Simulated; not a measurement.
C₂H₇OSi, charge -1, singlet, at a GFN2-xTB geometry (a state made from the parent by changing its charge) (a gas-phase anion, which may not be bound at this level), with bond 9-3 at 1.25 times its length; HF/3-21G.

The program was given this input:
Input:
```yaml
crystal:
  periodic: [false, false, false]
  atoms:
    - {symbol: C, position_ang: [-1.36098681, -1.08038058, -0.11998823]}
    - {symbol: Si, position_ang: [-0.04122075, 0.31730496, -0.21530201]}
    - {symbol: C, position_ang: [1.61379526, -0.65273001, -0.05926929]}
    - {symbol: O, position_ang: [-0.22950357, 1.48807850, 0.76327942]}
    - {symbol: H, position_ang: [-1.20209821, -1.87808301, -0.84468734]}
    - {symbol: H, position_ang: [-1.38046650, -1.53667925, 0.86893250]}
    - {symbol: H, position_ang: [-2.35273664, -0.66784443, -0.30067988]}
    - {symbol: H, position_ang: [-0.06055976, 0.66044303, -1.68459379]}
    - {symbol: H, position_ang: [1.74832467, -1.20026312, 1.18012452]}
    - {symbol: H, position_ang: [2.45565190, 0.02340287, -0.20253480]}
    - {symbol: H, position_ang: [1.71505877, -1.45871655, -0.78514461]}
basis:
  gaussian:
    orbitals: 3-21G.json
hamiltonian:
  xc: hf
total_charge: -1
scf: {lower_state_search: standard}
magnetization: {spin_polarized: true}
```
The basis file holds 3-21G in the JSON format of the Basis Set Exchange.

It wrote (shortened):

```
Functional definition: HF
627 factors; integrals over basis functions are off by at most 1.0e-3 eV
mean field evaluation 1: about -12002.9330 eV, gradient 2.4e1 eV
mean field evaluation 2: about -12003.2444 eV, gradient 2.4e1 eV
mean field evaluation 4: about -12006.0328 eV, gradient 1.8e0 eV
mean field evaluation 8: about -12006.0688 eV, gradient 1.2e-1 eV
mean field -12006.06888324 eV, -441.2148934534 hartree, gradient 2.5e-5 eV, S^2 0.000000; 0 other end points of the search recorded, 0 dependent functions left out
reference -12006.06888324 eV, -441.2148934534 hartree; 21, 21 occupied and 33, 33 virtual orbitals, 627 factors
Total energy: -12006.06888324 eV, -441.2148934534 hartree
```
